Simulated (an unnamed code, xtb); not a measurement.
One start, two levels: C3H9SeSi (intended: SMILES C[Si](C)(C)[Se]), torsions set: C1-Si2-C3-H9 = 90 deg, C1-Si2-C4-H12 = 180 deg.

```xyz
14

C     -1.7312    -0.3809     0.4140
Si     0.0218     0.3468     0.2307
C      0.3741     0.8234    -1.5816
C      1.3337    -0.8728     0.8840
Se     0.1312     2.2672     1.5021
H     -1.8688    -1.2314    -0.2469
H     -1.9106    -0.7139     1.4319
H     -2.4869     0.3601     0.1701
H      0.0781     1.8500    -1.7780
H      1.4318     0.7294    -1.8103
H     -0.1778     0.1843    -2.2652
H      2.3310    -0.4580     0.7793
H      1.3027    -1.8090     0.3363
H      1.1712    -1.0953     1.9339
```
Charge 0, spin multiplicity 2.

With GFN2-xTB as run in xtb the first stationary point (minimum) lies 0.36 kcal/mol below the start; the intended bonds are there; point group C3v.

Task: What does PBE0/def2-TZVP, unrestricted as run in the unnamed code give from the same start?

Result: The same connectivity: the first stationary point (minimum) lies 1.90 kcal/mol below the start; the intended bonds are there; point group Cs.
Bonds (Å): C1–Si2 1.871, C1–H6 1.095, C1–H7 1.093, C1–H8 1.092, Si2–C3 1.876, Si2–C4 1.871, Si2–Se5 2.292, C3–H9 1.092, C3–H10 1.092, C3–H11 1.095, C4–H12 1.092, C4–H13 1.095, C4–H14 1.093; angles (°): Si2–C1–H6 110.4, Si2–C1–H7 111.2, Si2–C1–H8 110.9, H6–C1–H7 107.9, H6–C1–H8 108.4, H7–C1–H8 108.0, C1–Si2–C3 110.9, C1–Si2–C4 110.2, C1–Si2–Se5 110.1, C3–Si2–C4 110.9, C3–Si2–Se5 104.7, C4–Si2–Se5 110.1, Si2–C3–H9 111.5, Si2–C3–H10 111.5 (the first ones only). GFN2-xTB: This xTB method has no spin polarisation; the multiplicity only sets the occupations.
PBE0: <S²> = 0.75. Bonds are judged by distance (1.2 times the sum of covalent radii, 1.32 for bridging hydrogen, 1.5 where pieces are held stiffly; atoms across a flat four-ring of two O, N, S or halogen bridges, and doubly bridged s-block atoms, are not joined).
